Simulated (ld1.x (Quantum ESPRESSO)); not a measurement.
# Building the PAW potential for silver (PBEsol, scalar-relativistic).

* Element: silver (Ag)
* Generator: ld1.x (Quantum ESPRESSO) 7.5
* Type: PAW
* Functional: PBEsol
* Relativity: scalar-relativistic
* Frozen core: [Ar] 3d10
* Valence charge: 19
* Reference configuration: 4s2 4p6 4d10 5s1 5p0
* Partial waves: 4s (bound): rcut 1.35, rcutus 1.45 bohr; 5s (bound): rcut 1.35, rcutus 1.45 bohr; 4p (bound): rcut 1.35, rcutus 1.45 bohr; 5p (bound, empty): rcut 1.35, rcutus 1.45 bohr; 4d (bound): rcut 1.75, rcutus 2.20 bohr; 4d channel at 0.9 Ry: rcut 1.75, rcutus 2.20 bohr
* Local potential: all-electron potential smoothed inside 2.10 bohr (lloc = -1)
* Core correction: Bessel-smoothed model core, default radius (core density twice the valence density)
* Augmentation charge: BESSEL, radius 1.10 bohr

(1) Estimate the cutoffs (Ry, on a coarse ladder) from which the occupation-weighted sum of valence levels, in a spherical-Bessel basis at the reference potential, stays within 10 and 1 mRy of its value at 400 Ry.

(2) What does a ghost test show?

(3) Is the overlap operator S = 1 + Σ q|β⟩⟨β| positive definite (Bessel basis up to 400 Ry)?

Answers

(1) 45 Ry and 80 Ry.

(2) No extra level below or beside the all-electron valence levels (s, p, d, f tested).

(3) Yes: its lowest eigenvalue is 0.15 (s channel).

Its largest configuration-test error is +46 meV (4s2 4p6 4d9 5s0 5p0). 1 of 7 tests not solved or not reliable. Not counted: 4s2 4p6 4d8 5s0 5p0 (solver errors, printed error -2663 eV).

The run behind this took 3 s of wall time on one thread (processor not recorded).
